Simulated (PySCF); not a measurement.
## AcOF at several levels of theory

Computed with PySCF 2.14.0 (density fitting, no spin-orbit coupling) at the geometry relaxed with PBE0:

```xyz
3
AcOF (singlet)
Ac    0.0230    0.0000   -0.3103
O     1.6537    0.0000    0.7873
F    -1.8275    0.0000    0.8795
```

| level | basis | state | HOMO (eV) | gap (eV) | charge on Ac1 (e) | population of f-type functions on Ac1 (core shells left out) | dipole about the centre of mass (D) | largest force component (eV/Å) |
| --- | --- | --- | --- | --- | --- | --- | --- | --- |
| PBE0 | Ac Stuttgart RSC 1997 with ECP60, O def2-SVP, F def2-SVP | singlet | -6.15 | 4.06 | 0.90 | 0.49 | 7.70 | 0.01 |
| r2SCAN | the same | singlet | -4.98 | 2.80 | 0.88 | 0.50 | 7.49 | 0.33 |
| PBE0 | Ac Stuttgart RSC 1997 with ECP60, O def2-TZVP, F def2-TZVP | singlet | -6.15 | 4.05 | 1.17 | 0.45 | 7.71 | 0.46 |

Charges are Mulliken's, which hang on the basis. The relaxation used the grid (50, 194), these runs (75, 302) or, all-electron (x2c bases, spin-free X2C Hamiltonian), (99, 590).

Problem. What does BLYP with Ac Stuttgart RSC 1997 with ECP60, O def2-SVP, F def2-SVP give here?

Solution. state singlet, HOMO (eV) -4.72, gap (eV) 1.99, charge on Ac1 (e) 0.72, population of f-type functions on Ac1 (core shells left out) 0.52, dipole about the centre of mass (D) 7.08, largest force component (eV/Å) 0.92. Time: 8 s on 2 threads of Arm Neoverse V1, on a shared host, from an already converged density.

In the first row's basis the gap widens with exact exchange: 2.0 to 2.8 eV for BLYP, r2SCAN (none); 4.1 eV for PBE0 (a fixed share).
